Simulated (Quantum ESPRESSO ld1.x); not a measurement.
Results of a calculation; reference values are marked as such.
Cf2+, 96 electrons, occupied as [Rn] 5f10. Code: ld1.x of Quantum ESPRESSO 7.5. Model: scalar-relativistic Kohn-Sham, LDA (Slater exchange, Perdew-Wang correlation), spin-polarised, spherical densities, point nucleus; open shells are filled with parallel spins first.

Normalised radial functions P(r) = r R(r), r in bohr:

r,5f down
0.0005121,0.0000
0.000601,0.0000
0.0006996,0.0000
0.000821,0.0000
0.0009635,0.0000
0.001122,0.0000
0.001316,0.0000
0.001545,0.0000
0.001798,0.0000
0.00211,0.0000
0.002476,0.0000
0.002883,0.0000
0.003383,0.0000
0.00397,0.0000
0.004622,0.0000
0.005424,0.0000
0.006365,0.0000
0.00741,0.0001
0.008695,0.0001
0.0102,0.0002
0.01188,0.0004
0.01394,0.0006
0.01636,0.0011
0.01904,0.0019
0.02235,0.0032
0.02623,0.0055
0.03053,0.0091
0.03583,0.0151
0.04205,0.0246
0.04895,0.0385
0.05744,0.0601
0.06741,0.0915
0.07848,0.1324
0.09209,0.1888
0.1081,0.2583
0.1258,0.3330
0.1476,0.4122
0.1733,0.4776
0.2017,0.5094
0.2367,0.4910
0.2778,0.4028
0.3234,0.2485
0.3795,0.0200
0.4453,-0.2511
0.5184,-0.5126
0.6084,-0.7494
0.7139,-0.9110
0.8311,-0.9786
0.9753,-0.9632
1.145,-0.8792
1.332,-0.7609
1.564,-0.6206
1.835,-0.4827
2.136,-0.3644
2.507,-0.2584
2.942,-0.1731
3.425,-0.1109
4.019,-0.0639
4.716,-0.0333
5.491,-0.0160
6.443,-0.0064
7.561,-0.0022
8.802,-0.0006
10.33,-0.0001

5f down: eigenvalue -17.406 eV, 1 radial node at r = 0.384 bohr, <r> = 1.20 bohr, 90 % of the charge inside 1.96 bohr.

Timing: the calculation behind this took 1.1 s of wall time on one thread (processor not recorded).
